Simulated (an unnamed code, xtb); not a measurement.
## Two isomers of CH6Ge2S

Structure X is `[CH3][Ge@@H]1[S][GeH2]1`, a singlet and structure Y is `[CH2]1[GeH2][S][GeH2]1`, a singlet. Both are isolated molecules in the gas phase, relaxed with B3LYP-D3(BJ)/def2-SVP.

Problem. Which of the two would you expect CCSD(T)/def2-SVP + ΔMP2/def2-TZVPP electronic energies to favour?

Solution. Structure Y; the calculation gives E(Y) − E(X) = −4.5 kcal/mol.

How the difference moves with the method:

| level | geometry | E(Y) − E(X) (kcal/mol) | departure from the last row (kcal/mol) | job, with rough time for the two |
| --- | --- | --- | --- | --- |
| GFN2-xTB | GFN2-xTB | −1.1 | +3.5 | optimisation |
| HF/STO-3G | GFN2-xTB | −52.6 | −48.0 | single point, 3.4 s |
| r2SCAN-D4/def2-SVP | GFN2-xTB | −14.2 | −9.7 | single point, 13 s |
| B3LYP-D3(BJ)/def2-SVP | B3LYP-D3(BJ)/def2-SVP | −3.9 | +0.6 | optimisation, 3.2 min |
| HF/def2-SVP | B3LYP-D3(BJ)/def2-SVP | −7.6 | −3.0 | part of the CCSD(T) run |
| MP2/def2-SVP | B3LYP-D3(BJ)/def2-SVP | −5.4 | −0.9 | part of the CCSD(T) run |
| CCSD(T)/def2-SVP | B3LYP-D3(BJ)/def2-SVP | −4.8 | −0.2 | single point |
| CCSD(T)/def2-SVP + ΔMP2/def2-TZVPP | B3LYP-D3(BJ)/def2-SVP | −4.5 |  | single point, 3.6 min |

As drawn, Y has 1 C–Ge, 1 Ge–H in place of 1 Ge–Ge, 1 C–H. Structure X has a 3-membered ring, Y a 4-membered ring.

None of the levels shown reverses the order. The largest departure from CCSD(T)/def2-SVP + ΔMP2/def2-TZVPP is that of HF/STO-3G, 48.0 kcal/mol. The last row adds to CCSD(T) the change of the MP2 difference between the two basis sets, here +0.2 kcal/mol.

With thermal terms from frequencies at re-optimised GFN2-xTB minima (ideal gas, soft modes damped towards free rotors, one conformer each, 298.15 K, 1 atm): on the last row, ΔE + ΔZPE = −5.5, ΔH = −6.3, ΔG = −3.7 kcal/mol.

The correlated steps freeze 24 core orbitals; the filled d shell of Ge is correlated, in a basis made for valence electrons. Mirror images aren't counted in ΔG. Programs: unnamed code, xtb 6.7.1; the last row on 2 threads of AMD EPYC (Zen 3) on a shared host.
